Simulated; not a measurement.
Values are calculated unless marked as measured or tabulated.
All-electron atom: the iodine ion I3+ in [Kr] 4d10 5s1 5p2 6s1 (not the ground configuration).

Level of theory: scalar-relativistic Kohn-Sham, r2SCAN, spin-polarised, spherical densities, finite nucleus; open shells are filled with parallel spins first (spin-orbit coupling, left out, can overturn this in heavy ions); meta-GGA in the generalised Kohn-Sham scheme; Fermi nuclear charge, rms radius 4.75 fm (a radial shooting solver on a logarithmic mesh with Libxc functionals).

Energy parts (hartree):
| part | energy |
|---|---|
| total | -7113.89704 |
| kinetic | 7467.25295 |
| electron-nucleus | -17142.75110 |
| Hartree | 2742.06086 |
| exchange-correlation | -180.45974 |

Orbitals (lengths in bohr, moments of r in powers of bohr; <r^-3> diverges for s and p1/2; r(90%) holds 90 % of the orbital's charge):
orbital,occ.,eigenvalue (hartree),r(90%),<r^4>,<r^-3>
1s up,1,-1215.704,0.0490,2.647e-06,-
1s down,1,-1215.696,0.0490,2.647e-06,-
2s up,1,-189.6633,0.181,0.0004505,-
2s down,1,-189.6617,0.181,0.0004505,-
2p up,3,-170.2650,0.167,0.0003263,5774
2p down,3,-170.2600,0.167,0.0003263,5773
3s up,1,-39.66544,0.460,0.01919,-
3s down,1,-39.65971,0.460,0.01918,-
3p up,3,-33.33770,0.467,0.02022,1108
3p down,3,-33.33067,0.467,0.02020,1108
3d up,5,-23.87542,0.453,0.01775,151.9
3d down,5,-23.86840,0.453,0.01774,152.0
4s up,1,-8.21774,1.07,0.5633,-
4s down,1,-8.19971,1.07,0.5607,-
4p up,3,-6.22240,1.16,0.7758,213.7
4p down,3,-6.20466,1.15,0.7615,213.5
4d up,5,-3.30064,1.39,1.633,22.40
4d down,5,-3.27011,1.37,1.503,22.74
5s up,1,-1.95032,2.56,18.71,-
5s down,0,-1.73592,2.56,18.64,-
5p up,2,-1.46448,2.94,32.19,31.34
5p down,0,-1.25842,3.01,35.09,30.53
5d up,0,-0.82332,4.07,114.6,2.604
6s up,1,-0.73524,5.31,351.0,-
6p up,0,-0.59006,5.94,550.5,8.165

The highest occupied level is 6s up at -20.007 eV. The configuration is held as typed, so some empty levels lie below it. Summed over all electrons, <r^2> = 46.24 bohr^2, which gives a Langevin (diamagnetic) susceptibility term of -36.6 x 10^-6 cm^3/mol.

The calculation behind this took 0.29 s of wall time on one thread (processor not recorded).
